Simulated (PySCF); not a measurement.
## [V(NCO)4]-: what the settings change

[V(NCO)4]-: V(III) (d2), charge -1. The structure is a PBE0-D3(BJ)/def2-SVP geometry optimised for multiplicity 3; coordination tetrahedral, point group Td, metal–donor distances 1.91 Å.

```
13

V     0.000    0.000    0.000
N     1.104    1.104    1.104
C     1.795    1.795    1.795
O     2.478    2.478    2.478
N     1.104   -1.104   -1.104
C     1.795   -1.795   -1.795
O     2.478   -2.478   -2.478
N    -1.104   -1.104    1.104
C    -1.795   -1.795    1.795
O    -2.478   -2.478    2.478
N    -1.104    1.104   -1.104
C    -1.795    1.795   -1.795
O    -2.478    2.478   -2.478
```

Method (PySCF 2.14, density fitting): CASSCF(2,5) with orbitals averaged over all microstates of the shell, strongly contracted NEVPT2 on the averaged canonical orbitals; basis x2c-TZVPall on the metal, x2c-SVPall elsewhere; spin-free X2C; IEF-PCM dichloromethane; spin-orbit coupling by state interaction with the mean-field operator over all roots.

Base run: NEVPT2 ground state 3A2, next 3T2 at 8472, then 1E at 11499 cm⁻¹, 10Dq(CASSCF) 7764, B(CASSCF) 878, ζ 175 cm⁻¹, g 1.927 1.927 1.927, μeff(300 K) 2.80 μB.

Task: What happens with orbitals averaged over the highest spin alone?

Result: NEVPT2 ground state 3A2, next 3T2 at 8475, then 1E at 11576 cm⁻¹, 10Dq(CASSCF) 7771, B(CASSCF) 892, ζ 178 cm⁻¹, g 1.925 1.925 1.925, μeff(300 K) 2.80 μB.

NEVPT2 on the d shell alone tends to put d–d bands too high for such charged or covalently bound ions.

Timing: of two timed runs behind this (inputs of 13 atoms), the shorter took 27 s of wall time and the longer 28 s, on one thread of Intel Xeon Platinum 8488C. The hosts were shared with other jobs.
